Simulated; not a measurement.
Program: an electronic-structure code. Geometries: PBE0-D4/def2-TZVP. ΔE: electronic, gas phase. CCSD(T)/CBS adds triple-zeta CCSD(T) − MP2 to the extrapolated MP2 energy (def2 sets, frozen cores). Functionals use def2-TZVPP. B3LYP here is the variant with VWN-RPA as its local correlation; programs differ in this. For Ge outer-core shells are correlated without core-valence functions, which leaves a few kJ/mol of doubt a bond. Scalar relativity is left out up to krypton. One conformer a species, not always the lowest.

Reaction (redistribution): `[GeH3][GeH3]` + `CS[SiH2][SiH2]S` → `S[SiH2][SiH2][GeH3]` + `C[S][GeH3]`

| level | ΔE (kcal/mol) |
| --- | --- |
| PBE-D4 | 6.5 |
| B3LYP-D4 | 6.4 |
| PBE | 5.6 |
| B3LYP | 5.1 |
| MP2/def2-TZVPP | 6.4 |
| SCS-MP2/def2-TZVPP | 5.5 |
| CCSD/def2-TZVPP | 5.0 |
| MP2/CBS(def2) | 7.0 |

Q: What does CCSD(T)/CBS give? (An estimate is asked.)

A: The calculation gave: +6.0 kcal/mol. The listed levels differ from it by 0.5, 0.4, -0.4, -0.9, 0.4, -0.5, -1.0, 1.0 kcal/mol.

Largest T1 diagnostic among the species: 0.012.

In def2-TZVPP, CCSD(T) changes the Hartree–Fock value by +2.2 kcal/mol (the triples alone add +0.4 kcal/mol) and MP2 changes it by +3.3 kcal/mol. The D4 term adds +1.3 kcal/mol with B3LYP and +0.7 kcal/mol with PBE0; it sums over pairs of atoms, weighted by their polarisabilities, and B3LYP, whose exchange is more repulsive, gets the larger term.

CCSD(T)/CBS has its own doubt, a few kJ/mol and more with outer-core shells, so smaller differences from it don't rank the levels.

Wall times of runs on species here (8 to 13 atoms): PBE-D4/def2-TZVPP single point (4 runs), 1.7 to 7 s each on 2 to 4 threads; CCSD(T)/def2-TZVPP single point (4 runs), 1.9 s to 15 min each on 2 to 4 threads, plus one NVIDIA H100 GPU for one of the runs. They ran on Arm Neoverse V2 or Intel Xeon at 2.5 GHz (where recorded). Some hosts and some GPUs were shared with other jobs. The program was a development build.
